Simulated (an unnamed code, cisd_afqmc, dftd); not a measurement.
Species: BOF, charge 0, singlet. BOF (fluoro(oxo)borane, SMILES O=BF).
B3LYP-D3(BJ)/def2-TZVP minimum from the unnamed code:
```xyz
3

F      0.0000     0.0000    -1.1989
B      0.0000     0.0000     0.0871
O      0.0000     0.0000     1.2943
```

Wanted: enthalpy of formation at 298 K (by atomisation, with harmonic B3LYP-D3(BJ) thermal terms and the atoms' measured values of the G2/97 table; no spin-orbit terms), in kcal/mol. UHF or UKS for unpaired electrons; spin-orbit terms are left out. Correlated methods leave the cores frozen. Rows without X2C or -DK are non-relativistic. AFQMC/CISD: phaseless, guided by CISD from CCSD amplitudes; bars are statistical, one sigma. Outlying blocks are dropped, and bars are widened where a walk drifts. Over all cases where full CI ran beside it in this data, AFQMC minus full CI had a median of +0.1 mEh and passed +0.4 mEh in a tenth of the cases. CBS(X,Y): correlation extrapolated as X^-3, Hartree-Fock from the larger set (Q,5: extrapolated as (X+1)exp(-9√X)). A bracket is a step between two methods taken in the basis named. Functionals run without relativity, which enters their misses. Double hybrids freeze cores in their MP2 part. '+ core + X2C': CCSD(T) terms for core correlation (cc-pwCVTZ) and scalar relativity (cc-pVTZ-DK). Where a partner has so few electrons that a lower coupled-cluster level is exact, that level stands in.

Measured: -145.1 kcal/mol, -607.0 kJ/mol (CRC Handbook, as tabulated in the package chemicals); atomic spin-orbit terms, which the calculations lack, would raise the computed values.

| level | program | enthalpy of formation at 298 K (kcal/mol) | error against that value |
|---|---|---|---|
| PBE0-D3(BJ)/def2-TZVPD | unnamed code + dftd3 | -135.7 | 9.4 |
| wB97M-V/def2-TZVPD | unnamed code | -138.4 | 6.7 |
| B2PLYP-D3(BJ)/def2-TZVPD | unnamed code + dftd3 | -138.0 | 7.1 |
| MP2/cc-pVQZ | unnamed code | -157.1 | -12.0 |
| CCSD/cc-pVTZ | unnamed code | -118.0 | 27.1 |
| CCSD(T)/cc-pVDZ | unnamed code | -104.4 | 40.7 |
| CCSD(T)/CBS(cc-pVTZ,cc-pVQZ) | unnamed code | -136.9 | 8.2 |
| CCSDT(Q)/cc-pVTZ | unnamed code | -126.6 | 18.5 |
| AFQMC/CISD/cc-pVTZ | cisd_afqmc | -126.4 ± 0.3 | 18.7 |
| CCSD(T)/CBS(cc-pVQZ,cc-pV5Z) + [CCSDTQ - CCSD(T)]/cc-pVDZ + core + X2C | unnamed code | -138.8 | 6.3 |
| CCSD(T)/CBS(cc-pVQZ,cc-pV5Z) + [CCSDT(Q) - CCSD(T)]/cc-pVTZ + [CCSDTQ - CCSDT(Q)]/cc-pVDZ + core + X2C | unnamed code | -138.2 | 6.9 |

The highest level lies far from the tabulated value, which was not checked at its source: missing terms or a fault of the table are possible.
